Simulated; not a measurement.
Question: Name a neutral molecule of C, Cl, O, Si and H with size of the dipole moment (PBE/def2-TZVPP) between 1.15 and 1.45 D and HOMO energy (B3LYP/def2-TZVPP) between -8.80 and -8.50 eV (PBE0-D4/def2-TZVP geometry).

Answer: `CO[SiH](Cl)Cl` (1.37 D, -8.62 eV). Other molecules can fit too; these were computed, each in one conformer that needn't be the lowest.

B3LYP here is the variant with VWN-RPA as its local correlation; programs differ in this.

Wall-clock time of a run on this molecule: PBE0-D4/def2-TZVP vibrational analysis, 2.3 min. It ran on 4 threads of Arm Neoverse V1. Shared host; development build.
